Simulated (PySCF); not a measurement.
B(F)(OH)2(NH3) (BFH5NO2), SMILES N.B(O)(O)F (of its parts, which are bonded in the computed structure), neutral, multiplicity 1. Atoms are numbered in the order given.

```xyz
10

B     -0.1603     0.0600     0.1108
F      0.1428     1.4244     0.1928
O     -0.0263    -0.6183     1.3480
H      0.3050    -0.0126     2.0204
O     -1.2907    -0.2839    -0.6643
H     -2.0275    -0.4868    -0.0779
N      1.1033    -0.5035    -0.9056
H      1.0561    -1.5228    -0.9519
H      2.0246    -0.2263    -0.5629
H      0.9705    -0.1286    -1.8473
```
Charge 0, spin multiplicity 1.

The structure is a stationary point at B3LYP-D3(BJ)/def2-SVP. The structure was generated by enumeration; whether it is a known compound was not checked. Other conformers were not sampled.

These are PBE/def2-TZVP run with PySCF values and carry that method's errors.

The molecule is in vacuum.

The total energy is -332.86440 hartree and the highest occupied level is -6.31 eV. The lowest empty level is -0.63 eV and the orbital gap is 5.68 eV. The dipole moment comes out as 3.89 D and the quadrupole, principal values (traceless, Buckingham form, about the centre of nuclear charge) is -9.95, -1.85, 11.81 D·Å. The mean static polarisability is 35.5 bohr³ (5.26 Å³) and the polarisability, principal values is 32.6, 35.7, 38.2 bohr³.
